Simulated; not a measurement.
KC₄. The state is a doublet with charge 0. Geometry r2SCAN-D4/def2-SVP, basis def2-TZVP.

```xyz
5

K     1.561    0.896   -1.955
C    -0.471   -0.847    0.791
C     0.474   -0.774   -0.248
C    -0.305    0.450    0.162
C    -1.259    0.275    1.250
```

```
run  HOMO (eV)  LUMO (eV)
  A      -6.64      -0.95
  B      -3.81      -2.40
  C      -4.86      -1.46
  D      -4.12      -1.81
  E      -4.46      -1.73
```

HSE06 is defined as in plane-wave codes, on full-range PBE exchange. Another isomer (doublet) lies 1.10 eV lower at PBE0-D4/def2-TZVP; other spin states weren't run for this one.

HOMO and LUMO are taken over both spins.

Task: The runs used HSE06, PBE, PBE0, r2SCAN, ωB97M-V. Estimate which is which.

Result: A ωB97M-V (range-separated); B PBE (0 % exact exchange); C PBE0 (25 % exact exchange); D r2SCAN (0 % exact exchange); E HSE06 (range-separated). Exact exchange lowers occupied and raises empty levels; among semilocal functionals meta-GGAs tend to open the gap a little, and such runs are hard to tell apart. The gap grows from 1.41 eV (PBE) to 5.70 eV (ωB97M-V).

Cost: 5 timed runs behind this (inputs of 5 atoms) took 3.6 to 14 s of wall time each (median 4.5 s), on 2 threads of Arm Neoverse V2. Of these: PBE0-D4/def2-TZVP single point, 4.1 s; r2SCAN-D4/def2-TZVP single point, 7.5 s; wB97M-V/def2-TZVP single point, 14 s. This isn't a like-for-like benchmark. The hosts were shared, and the program was a development build.
